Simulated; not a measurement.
Species: a nucleus of charge 92.3 with 92 electrons. Configuration: [Rn] 5f4 6d1 7s1. Method: Dirac Kohn-Sham, PBE, spin-unpolarised, spherical densities, point nucleus; open shells are shared between the two j in proportion to 2j + 1; computed with a radial shooting solver on a logarithmic mesh with Libxc functionals.

Normalised radial functions P(r) = r R(r) (large component), r in bohr:

r	6p1/2
0.002685	0.0276
0.003176	0.0328
0.003727	0.0386
0.004373	0.0456
0.005132	0.0538
0.006023	0.0635
0.007068	0.0747
0.008294	0.0875
0.009733	0.1018
0.01142	0.1172
0.0134	0.1331
0.01573	0.1485
0.01846	0.1616
0.02166	0.1700
0.02542	0.1709
0.02983	0.1606
0.03501	0.1358
0.04108	0.0937
0.04821	0.0341
0.05657	-0.0399
0.06639	-0.1195
0.07791	-0.1901
0.09216	-0.2337
0.1082	-0.2258
0.1269	-0.1571
0.1489	-0.0313
0.1748	0.1252
0.2051	0.2652
0.2407	0.3324
0.2825	0.2840
0.3315	0.1148
0.389	-0.1300
0.4565	-0.3637
0.5357	-0.4892
0.6286	-0.4390
0.7377	-0.2075
0.8657	0.1427
1.016	0.5072
1.192	0.7849
1.399	0.9153
1.642	0.8914
1.927	0.7513
2.261	0.5557
2.675	0.3532
3.139	0.2010
3.683	0.0998
4.322	0.0425
5.072	0.0152
5.952	0.0045
6.985	0.0010
8.197	0.0002
9.619	0.0000
11.29	0.0000
13.25	0.0000

6p1/2: eigenvalue -29.814 eV, 4 radial nodes at r = 0.0521, 0.154, 0.358, 0.814 bohr, <r> = 1.66 bohr, 90 % of the charge inside 2.39 bohr.

The run behind this took 0.25 s on one thread (processor not recorded).
